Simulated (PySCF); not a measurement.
PySCF input:

```python
from pyscf import gto, scf, dft

mol = gto.M(
    atom='''
    Sr   -0.00000000   -0.00000000   -0.80322820
    Cl    0.00000000    0.00000000    1.79545126
    ''',
    basis='def2-tzvpd',
    ecp='def2-tzvp',
    charge=0,
    spin=1,
    symmetry='C2v',
    verbose=4,
)

mf = dft.UKS(mol, xc='pw6b95').density_fit(auxbasis='def2-universal-jkfit')
mf.grids.level = 3
mf.conv_tol = 1e-9
mf.max_cycle = 100
mf.max_memory = 1500
mf.kernel()
if not mf.converged:
    mf = mf.newton()
    mf.kernel(mf.make_rdm1())
mf.analyze()
```

Which total energy does the run end on?

-491.34346 Eh (PW6B95/def2-TZVPD).
